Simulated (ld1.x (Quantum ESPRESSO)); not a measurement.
**Building the TM potential for Sc (Z = 21) (PW91, scalar-relativistic).**

The input file (ld1.x (Quantum ESPRESSO) 7.5):

```
&input
   title='Sc', zed=21., rel=1, dft='PW91', iswitch=3,
   config='[Ar] 3d1 4s1.5 4p0 4f-2',
   nld=4, rlderiv=2.85, eminld=-6.0, emaxld=5.0, deld=0.02
 /
 &inputp
   pseudotype=2, tm=.true., lloc=0,
   nlcc=.false.,
   file_pseudopw='Sc.UPF', file_wfcaegen='ae.wfc', file_wfcncgen='nc.wfc', file_beta='beta', file_chi='chi'
 /
4
3P  2  1   6.00   0.00  1.30  1.30  0.0
3D  3  2   1.00   0.00  2.60  2.60  0.0
4F  4  3  -2.00   0.05  2.00  2.00  0.0
3S  1  0   2.00   0.00  1.00  1.00  0.0
 &test
   configts(1)='3s2 3p6 3d1 4s1.5 4p0'
 /
```

Command:

```bash
ld1.x < Sc.in > Sc.out
```

Resulting log (shortened: banner, matrices, multipoles, cross overlaps and the repeated all-electron block are left out):

```
Program LD1 v.7.5
     --------------------------- All-electron run ----------------------------

     Sc
     scalar relativistic calculation

     atomic number is 21.00
     dft =PW91   lsd =0 sic =0 latt =0  beta=0.20 tr2=1.0E-14
     Exchange-correlation= PW91
                           (   1   4   2   2   0   0   0)
     mesh =1173 r(mesh) = 100.03074 a.u. xmin = -7.00 dx = 0.01250
     1 Ry =  13.60569312 eV, c = 137.03599908

     n l     nl                  e(Ry)          e(Ha)          e(eV)
     1 0     1S 1( 2.00)      -323.5371      -161.7685     -4401.9460
     2 0     2S 1( 2.00)       -35.1164       -17.5582      -477.7826
     2 1     2P 1( 6.00)       -28.8015       -14.4007      -391.8639
     3 0     3S 1( 2.00)        -4.2906        -2.1453       -58.3772
     3 1     3P 1( 6.00)        -2.7191        -1.3595       -36.9947
     3 2     3D 1( 1.00)        -0.4778        -0.2389        -6.5014
     4 0     4S 1( 1.50)        -0.5079        -0.2539        -6.9101
     4 1     4P 1( 0.00)        -0.2818        -0.1409        -3.8342

     final scf error:  4.4E-15 reached in  28 iterations

     Etot =   -1528.395408 Ry,    -764.197704 Ha,  -20794.878888 eV

     Ekin =    1539.974650 Ry,     769.987325 Ha,   20952.422503 eV
     Encl =   -3625.400018 Ry,   -1812.700009 Ha,  -49326.080092 eV
     Eh   =     635.126158 Ry,     317.563079 Ha,    8641.331602 eV
     Exc  =     -78.096198 Ry,     -39.048099 Ha,   -1062.552902 eV

     normalization and overlap integrals

     s(1S/1S) =  1.000000  <r> =   0.0730  <r2> =    0.0072  r(max) =   0.0476
     s(2S/2S) =  1.000000  <r> =   0.3436  <r2> =    0.1397  r(max) =   0.2845
     s(2P/2P) =  1.000000  <r> =   0.3076  <r2> =    0.1169  r(max) =   0.2329
     s(3S/3S) =  1.000000  <r> =   1.0748  <r2> =    1.3331  r(max) =   0.9213
     s(3P/3P) =  1.000000  <r> =   1.1679  <r2> =    1.6084  r(max) =   0.9685
     s(3D/3D) =  1.000000  <r> =   1.7741  <r2> =    4.2189  r(max) =   1.0974
     s(4S/4S) =  1.000000  <r> =   3.5252  <r2> =   14.1997  r(max) =   3.0207
     s(4P/4P) =  1.000000  <r> =   4.5158  <r2> =   23.4661  r(max) =   3.7359

     ------------------------ End of All-electron run ------------------------

     --------------------- Generating NC pseudopotential ---------------------

      Generating local pot.: lloc=0, matching radius rcloc =   1.0000

      Wfc   3P  rcut= 1.291  Using Troullier-Martins method

      Wfc   3D  rcut= 2.600  Using Troullier-Martins method

      Wfc   4F  rcut= 2.025  Using Troullier-Martins method

     ------------------- End of pseudopotential generation -------------------

     Computing logarithmic derivative in   2.85550
     Message from routine run_pseudo:
     Warning: convergence not achieved
     Computing logarithmic derivative in   2.85550
     Computing the partial wave expansion
       no projector for channel:   0
     R is outside the sphere for l=    1 j= 0.00
     R is outside the sphere for l=    2 j= 0.00
     R is outside the sphere for l=    3 j= 0.00

     ---------------------- Testing the pseudopotential ----------------------

     Sc
     scalar relativistic calculation

     atomic number is 21.00   valence charge is 11.00
     dft =PW91   lsd =0 sic =0 latt =0  beta=0.20 tr2=1.0E-14
     mesh =1173 r(mesh) = 100.03074 xmin = -7.00 dx = 0.01250

     n l     nl             e AE (Ry)        e PS (Ry)    De AE-PS (Ry)
     1 0     3S   1( 2.00)       -4.29064       -4.29072        0.00007
     2 1     3P   1( 6.00)       -2.71906       -2.71909        0.00003
     3 2     3D   1( 1.00)       -0.47784       -0.47784        0.00000
     2 0     4S   1( 1.50)       -0.50789       -0.51020        0.00231
     3 1     4P   1( 0.00)       -0.28181       -0.28230        0.00050

     eps = 7.2E-12  iter =201

     Etot =   -1528.395408 Ry,    -764.197704 Ha,  -20794.878888 eV
     Etotps =   -92.453883 Ry,     -46.226942 Ha,   -1257.899160 eV

     Ekin =      34.520548 Ry,      17.260274 Ha,     469.675988 eV
     Encl =    -178.411276 Ry,     -89.205638 Ha,   -2427.409077 eV
     Ehrt =      69.780696 Ry,      34.890348 Ha,     949.414731 eV
     Ecxc =     -11.688311 Ry,      -5.844156 Ha,    -159.027576 eV
     Epseu=      -6.655539 Ry,      -3.327770 Ha,     -90.553227 eV

     ---------------------- End of pseudopotential test ----------------------
```

Generation and configuration tests took about 4.3 s on one core of a shared server CPU.

Transferability test of the new file with ld1.x, input:

```
&input
   title='Sc', zed=21., rel=1, dft='PW91', iswitch=2,
   config='[Ar] 3d1 4s1.5 4p0 4f-2'
 /
 &test
   file_pseudo='Sc.UPF', nconf=8,
   configts(1)='3s2 3p6 3d1 4s1.5 4p0',
   configts(2)='3s2 3p6 3d1 4s2 4p0',
   configts(3)='3s2 3p6 3d1 4s1 4p0',
   configts(4)='3s2 3p6 3d1 4s0 4p0',
   configts(5)='3s2 3p6 3d1.5 4s1.5 4p0',
   configts(6)='3s2 3p6 3d1 4s0 4p1',
   configts(7)='3s2 3p6 3d1 4s0 4p2',
   configts(8)='3s2 3p6 3d2 4s1 4p0'
 /
```

```bash
ld1.x < Sc.test.in > Sc.test.out
```

Pseudopotential blocks of its output, shortened (energy terms left out; the distinct warnings before each block abridged to one line each):

```
     Warning: convergence not achieved
     ---------------------- Testing the pseudopotential ----------------------

     n l     nl             e AE (Ry)        e PS (Ry)    De AE-PS (Ry)
     1 0     3S   1( 2.00)       -4.29064       -4.29072        0.00007
     2 1     3P   1( 6.00)       -2.71906       -2.71909        0.00003
     3 2     3D   1( 1.00)       -0.47784       -0.47784        0.00000
     2 0     4S   1( 1.50)       -0.50789       -0.51020        0.00231
     3 1     4P   1( 0.00)       -0.28181       -0.28230        0.00050

     eps = 1.9E-12  iter =201

     Etot =   -1528.395408 Ry,    -764.197704 Ha,  -20794.878889 eV
     Etotps =   -92.453883 Ry,     -46.226942 Ha,   -1257.899160 eV

     ---------------------- End of pseudopotential test ----------------------

          Warning: convergence not achieved
     ---------------------- Testing the pseudopotential ----------------------

     n l     nl             e AE (Ry)        e PS (Ry)    De AE-PS (Ry)
     1 0     3S   1( 2.00)       -4.04631       -4.04460       -0.00172
     2 1     3P   1( 6.00)       -2.47465       -2.47307       -0.00158
     3 2     3D   1( 1.00)       -0.24189       -0.24065       -0.00125
     2 0     4S   1( 2.00)       -0.31006       -0.31177        0.00171
     3 1     4P   1( 0.00)       -0.11026       -0.11043        0.00017

     eps = 1.9E-12  iter =201

     Etot =   -1528.599278 Ry,    -764.299639 Ha,  -20797.652690 eV
     Etotps =   -92.658769 Ry,     -46.329385 Ha,   -1260.686777 eV
     dEtot_ae =      -0.203871 Ry
     dEtot_ps =      -0.204886 Ry,   Delta E=       0.001015 Ry

     ---------------------- End of pseudopotential test ----------------------

          Warning: convergence not achieved
     ---------------------- Testing the pseudopotential ----------------------

     n l     nl             e AE (Ry)        e PS (Ry)    De AE-PS (Ry)
     1 0     3S   1( 2.00)       -4.56212       -4.56443        0.00231
     2 1     3P   1( 6.00)       -2.99023       -2.99228        0.00205
     3 2     3D   1( 1.00)       -0.73776       -0.73926        0.00151
     2 0     4S   1( 1.00)       -0.71745       -0.72055        0.00310
     3 1     4P   1( 0.00)       -0.46708       -0.46804        0.00095

     eps = 3.0E-12  iter =201

     Etot =   -1528.089476 Ry,    -764.044738 Ha,  -20790.716473 eV
     Etotps =   -92.146589 Ry,     -46.073294 Ha,   -1253.718206 eV
     dEtot_ae =       0.305932 Ry
     dEtot_ps =       0.307294 Ry,   Delta E=      -0.001363 Ry

     ---------------------- End of pseudopotential test ----------------------

          Warning: convergence not achieved
     ---------------------- Testing the pseudopotential ----------------------

     n l     nl             e AE (Ry)        e PS (Ry)    De AE-PS (Ry)
     1 0     3S   1( 2.00)       -5.17911       -5.18741        0.00830  !
     2 1     3P   1( 6.00)       -3.60450       -3.61204        0.00753  !
     3 2     3D   1( 1.00)       -1.32382       -1.32919        0.00537  !
     2 0     4S   1( 0.00)       -1.18353       -1.18933        0.00580  !
     3 1     4P   1( 0.00)       -0.88320       -0.88604        0.00284

     eps = 2.2E-11  iter =201

     Etot =   -1527.149824 Ry,    -763.574912 Ha,  -20777.931857 eV
     Etotps =   -91.202551 Ry,     -45.601276 Ha,   -1240.873928 eV
     dEtot_ae =       1.245584 Ry
     dEtot_ps =       1.251332 Ry,   Delta E=      -0.005748 Ry

     ---------------------- End of pseudopotential test ----------------------

          Warning: convergence not achieved
     ---------------------- Testing the pseudopotential ----------------------

     n l     nl             e AE (Ry)        e PS (Ry)    De AE-PS (Ry)
     1 0     3S   1( 2.00)       -3.91939       -3.92194        0.00255
     2 1     3P   1( 6.00)       -2.35444       -2.35604        0.00161
     3 2     3D   1( 1.50)       -0.15665       -0.15894        0.00229
     2 0     4S   1( 1.50)       -0.28176       -0.28243        0.00066
     3 1     4P   1( 0.00)       -0.09638       -0.09617       -0.00021

     eps = 1.4E-11  iter =201

     Etot =   -1528.550023 Ry,    -764.275012 Ha,  -20796.982540 eV
     Etotps =   -92.609363 Ry,     -46.304682 Ha,   -1260.014577 eV
     dEtot_ae =      -0.154616 Ry
     dEtot_ps =      -0.155480 Ry,   Delta E=       0.000865 Ry

     ---------------------- End of pseudopotential test ----------------------

          Warning: convergence not achieved
     ---------------------- Testing the pseudopotential ----------------------

     n l     nl             e AE (Ry)        e PS (Ry)    De AE-PS (Ry)
     1 0     3S   1( 2.00)       -4.65126       -4.65591        0.00465
     2 1     3P   1( 6.00)       -3.07825       -3.08245        0.00420
     3 2     3D   1( 1.00)       -0.81463       -0.81791        0.00328
     2 0     4S   1( 0.00)       -0.76311       -0.76695        0.00385
     3 1     4P   1( 1.00)       -0.50959       -0.51106        0.00147

     eps = 1.4E-11  iter =201

     Etot =   -1527.837142 Ry,    -763.918571 Ha,  -20787.283298 eV
     Etotps =   -91.891987 Ry,     -45.945994 Ha,   -1250.254178 eV
     dEtot_ae =       0.558266 Ry
     dEtot_ps =       0.561896 Ry,   Delta E=      -0.003630 Ry

     ---------------------- End of pseudopotential test ----------------------

          Warning: convergence not achieved
     ---------------------- Testing the pseudopotential ----------------------

     n l     nl             e AE (Ry)        e PS (Ry)    De AE-PS (Ry)
     1 0     3S   1( 2.00)       -4.22970       -4.23216        0.00246
     2 1     3P   1( 6.00)       -2.65680       -2.65899        0.00219
     3 2     3D   1( 1.00)       -0.40151       -0.40329        0.00178
     2 0     4S   1( 0.00)       -0.40292       -0.40561        0.00270
     3 1     4P   1( 2.00)       -0.18571       -0.18642        0.00070

     eps = 3.5E-12  iter =201

     Etot =   -1528.180657 Ry,    -764.090328 Ha,  -20791.957053 eV
     Etotps =   -92.236589 Ry,     -46.118294 Ha,   -1254.942724 eV
     dEtot_ae =       0.214751 Ry
     dEtot_ps =       0.217294 Ry,   Delta E=      -0.002543 Ry

     ---------------------- End of pseudopotential test ----------------------

          Warning: convergence not achieved
     ---------------------- Testing the pseudopotential ----------------------

     n l     nl             e AE (Ry)        e PS (Ry)    De AE-PS (Ry)
     1 0     3S   1( 2.00)       -3.83243       -3.83444        0.00201
     2 1     3P   1( 6.00)       -2.27228       -2.27270        0.00043
     3 2     3D   1( 2.00)       -0.10327       -0.10479        0.00152
     2 0     4S   1( 1.00)       -0.26358       -0.26262       -0.00096
     3 1     4P   1( 0.00)       -0.08892       -0.08795       -0.00097

     eps = 7.5E-12  iter =201

     Etot =   -1528.477907 Ry,    -764.238954 Ha,  -20796.001353 eV
     Etotps =   -92.538318 Ry,     -46.269159 Ha,   -1259.047958 eV
     dEtot_ae =      -0.082500 Ry
     dEtot_ps =      -0.084435 Ry,   Delta E=       0.001935 Ry

     ---------------------- End of pseudopotential test ----------------------
```
